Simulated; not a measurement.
The gradient vanishes at this geometry of HfI4 (point group Td).

```xyz
5

Hf    -0.0001    -0.0001    -0.0001
I      2.0971    -0.6263    -1.5585
I      0.8450     0.4040     2.5181
I     -1.1654     2.2378    -0.9233
I     -1.7767    -2.0155    -0.0364
```
Charge 0, spin multiplicity 1.

Question: Is this stationary point a minimum or a saddle point for r2SCAN/def2-TZVP with def2 ECPs, unrestricted as run? Give the evidence from the Hessian.

Answer: Minimum. Modes (cm⁻¹): 44, 44, 52, 52, 52, 164, 215, 215, 215. No other multiplicity that converged ends lower. At this point <S²> = 0.00. Spin–orbit coupling is left out, which matters for heavy atoms.
